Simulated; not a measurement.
Reactions of `C[CH](C)[Mg][NH2]`.

Computed with an electronic-structure code on PBE0-D4/def2-TZVP structures; ΔE is electronic, products minus reactants. CBS: MP2 limit from def2 TZ/QZ plus the TZ coupled-cluster correction, frozen cores. This one scheme is used for every species. Functionals use def2-TZVPP. Elements past krypton have def2 core potentials. For Br, Cd, Ge, In, Mg, Te outer-core shells are correlated without core-valence functions, which leaves a few kJ/mol of doubt a bond. Scalar relativity is left out up to krypton. One conformer a species, not always the lowest.

```json
{"reaction": "`C[CH](C)[Mg][NH2]` + `C=C[Si](N)(O)Cl` → `C[CH](C)[Mg][Cl]` + `C=C[Si](N)(N)O`", "B2PLYP (kJ/mol)": "-110", "MP2/CBS(def2) (kJ/mol)": "-105", "ωB97X-V (kJ/mol)": "-111", "CCSD/CBS(def2) (kJ/mol)": "-111"}
{"reaction": "`C[CH](C)[Mg][NH2]` + `CC(C)[O][Cd][OH]` → `CC(C)[O][Cd][O]C(C)C` + `[NH2][MgH]`", "B2PLYP (kJ/mol)": "19", "MP2/CBS(def2) (kJ/mol)": "32", "ωB97X-V (kJ/mol)": "4", "CCSD/CBS(def2) (kJ/mol)": "24"}
{"reaction": "`C[CH](C)[Mg][NH2]` + `OB(O)[TeH]` → `CC(C)[Te]B(O)O` + `[NH2][MgH]`", "B2PLYP (kJ/mol)": "-18", "MP2/CBS(def2) (kJ/mol)": "-30", "ωB97X-V (kJ/mol)": "-26", "CCSD/CBS(def2) (kJ/mol)": "-22"}
{"reaction": "`C[CH](C)[Mg][NH2]` + `C[CH](C)[Al]([CH3])[Br]` → `C[CH](C)[Mg][CH](C)C` + `[CH3][Al]([NH2])[Br]`", "B2PLYP (kJ/mol)": "-14", "MP2/CBS(def2) (kJ/mol)": "-10", "ωB97X-V (kJ/mol)": "-8", "CCSD/CBS(def2) (kJ/mol)": "-12"}
{"reaction": "`C[CH](C)[Mg][NH2]` + H₂S → `[NH2][Mg][SH]` + `CCC`", "B2PLYP (kJ/mol)": "-183", "MP2/CBS(def2) (kJ/mol)": "-181", "ωB97X-V (kJ/mol)": "-184", "CCSD/CBS(def2) (kJ/mol)": "-182"}
{"reaction": "`C[CH](C)[Mg][NH2]` + `N[Si](O)(F)F` → `CO[Si](N)(F)F` + `C[CH2][Mg][NH2]`", "B2PLYP (kJ/mol)": "39", "MP2/CBS(def2) (kJ/mol)": "52", "ωB97X-V (kJ/mol)": "37", "CCSD/CBS(def2) (kJ/mol)": "44"}
{"reaction": "`C[CH](C)[Mg][NH2]` + `[CH3][In]([NH2])[OH]` → `C[O][In]([CH3])[NH2]` + `C[CH2][Mg][NH2]`", "B2PLYP (kJ/mol)": "45", "MP2/CBS(def2) (kJ/mol)": "57", "ωB97X-V (kJ/mol)": "44", "CCSD/CBS(def2) (kJ/mol)": "49"}
{"reaction": "`C[CH](C)[Mg][NH2]` + `BN[SiH2]C` → `BN(C)[SiH2]C` + `C[CH2][Mg][NH2]`", "B2PLYP (kJ/mol)": "22", "MP2/CBS(def2) (kJ/mol)": "24", "ωB97X-V (kJ/mol)": "20", "CCSD/CBS(def2) (kJ/mol)": "23"}
{"reaction": "`C[CH](C)[Mg][NH2]` + `C[N](C)[GeH]` → `C[N](C)[Mg][NH2]` + `C[CH](C)[GeH]`", "B2PLYP (kJ/mol)": "33", "MP2/CBS(def2) (kJ/mol)": "28", "ωB97X-V (kJ/mol)": "26", "CCSD/CBS(def2) (kJ/mol)": "23"}
{"reaction": "`C[CH](C)[Mg][NH2]` + `C=CBr` → `[NH2][Mg][Br]` + `C=CC(C)C`", "B2PLYP (kJ/mol)": "-279", "MP2/CBS(def2) (kJ/mol)": "-285", "ωB97X-V (kJ/mol)": "-287", "CCSD/CBS(def2) (kJ/mol)": "-288"}
```

Task: Give the CCSD(T)/CBS values in the same order. (Best estimate.)

Result: Computed: -108, 23, -25, -12, -178, 46, 51, 22, 28, -281 kJ/mol.

Largest T1 diagnostic: 0.016, for `CC(C)[O][Cd][OH]`.

Wall-clock times of runs on species here (3 to 23 atoms): PBE0-D4/def2-TZVPP single point (28 runs), 0.25 to 7 s each on 2 to 4 threads, plus one NVIDIA H100 GPU for 8 of the runs; wB97X-V/def2-TZVPP single point (28 runs), 0.45 to 11 s each on 2 to 4 threads, plus one NVIDIA H100 GPU for 8 of the runs; PBE0-D4/def2-TZVP relaxation (28 runs), 0.6 to 84 s each on 2 to 4 threads, plus one NVIDIA H100 GPU for 8 of the runs; CCSD(T)/def2-TZVPP single point (28 runs), 0.3 s to 17 min each on 2 to 4 threads, plus one NVIDIA H100 GPU for 10 of the runs; PBE0-D4/def2-TZVP vibrational analysis (23 runs), 2.9 s to 3.8 min each on 2 to 4 threads, plus one NVIDIA H100 GPU for 4 of the runs. They ran on various AMD EPYC, Arm Neoverse and Intel Xeon processors (where recorded). Some hosts and some GPUs were shared, so the times are rough. The program was a development build.
